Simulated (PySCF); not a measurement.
Geometry (Å), atoms numbered from 1 in this order:
```xyz
6

Al   -0.0508   -0.0006   -0.8199
C     0.1127   -0.0051    1.3521
O     0.1533    0.0021    2.4701
F     1.5666    0.0152   -1.1763
F    -0.9010    1.4196   -0.9012
F    -0.8807   -1.4312   -0.9249
```

Level of theory: NMR shieldings at B3LYP/pcSseg-1 (pcSseg-2 on Al)/GIAO, coordinates at the PBE0-D3(BJ)/def2-SVP level, in PySCF 2.14.0 with density-fitted response routines (one averaged value for each set of equivalent atoms, one computed conformer, no solvent model, non-relativistic).

Chemical shifts δ = σref − σ; $^{13}$C (σref 179.24) against TMS; $^{27}$Al (σref 571.15) vs [Al(H2O)6]3+; H2O for $^{17}$O (σref 334.04); CFCl3 for $^{19}$F (σref 171.94), all at this level.

```tsv
atoms	nucleus	count	δ (ppm)
O3	$^{17}$O	1	401.4
C2	$^{13}$C	1	174.4
F4/F5/F6	$^{19}$F	3	?
Al1	$^{27}$Al	1	?
```

Fill in the missing shifts.

## Answers


- Al1: 60.4 ppm, aluminium bonded to C, 3 F
- F4/F5/F6: -174.8 ppm, fluorine bonded to Al

Shifts are as computed, not scaled to solution data. Of 1211 compounds with measured shifts, 218 miss one by over three times the rms of a fit or turn the order of signals round; such compounds aren't used in these exercises. Unscaled 19F shifts against computed CFCl3 carry errors that often reach 10 to 50 ppm. Unscaled 17O shifts of doubly bonded oxygen tend to come out too high, by tens of ppm or more. Experimental scales use liquid or dissolved standards, which lie at an offset from isolated H2O (liquid H2O: subtract about 36 ppm).

The B3LYP/pcSseg-1 Al:pcSseg-2 NMR shielding run behind this (6 atoms in its input) took 7.3 s of wall time on one thread (processor not recorded).
